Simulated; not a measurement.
All-electron atom: Eu V in [Kr] 4d10 4f5.5 5s2 5p5.5 (fractional occupations, a model configuration). All-electron calculation, scalar-relativistic Kohn-Sham, XLYP, spin-unpolarised, spherical densities, finite nucleus; Fermi nuclear charge, rms radius 5.1115 fm. Program: a radial shooting solver on a logarithmic mesh with Libxc functionals.

Normalised radial functions P(r) = r R(r), r in bohr:

r              4d       6s
0.001681   0.0000   0.0303
0.002259   0.0001   0.0378
0.003038   0.0002   0.0465
0.004084   0.0004   0.0559
0.005491   0.0009   0.0653
0.007383   0.0020   0.0730
0.009926   0.0044   0.0763
0.01334    0.0096   0.0713
0.01794    0.0208   0.0533
0.02412    0.0435   0.0187
0.03243    0.0878  -0.0315
0.0436     0.1679  -0.0863
0.05862    0.2991  -0.1203
0.07882    0.4834  -0.0994
0.106      0.6827  -0.0061
0.1425     0.7906   0.1208
0.1915     0.6449   0.1747
0.2575     0.1358   0.0598
0.3462    -0.6198  -0.1620
0.4655    -1.2407  -0.2502
0.6259    -1.3562  -0.0372
0.8415    -0.9864   0.3006
1.131     -0.4891   0.3810
1.521     -0.1588   0.0354
2.045     -0.0306  -0.4775
2.749     -0.0030  -0.7180
3.696     -0.0001  -0.5235
4.97      0.0000  -0.1904
6.682     0.0000  -0.0331
8.983     0.0000  -0.0023

4d: eigenvalue -184.17 eV, 1 radial node at r = 0.273 bohr, <r> = 0.649 bohr, 90 % of the charge inside 0.974 bohr. 6s (empty): eigenvalue -32.052 eV, 5 radial nodes at r = 0.0272, 0.108, 0.280, 0.646, 1.55 bohr, <r> = 2.91 bohr, 90 % of the charge inside 4.05 bohr.

Cost: the run behind this took 0.14 s of wall time on one thread (processor not recorded).
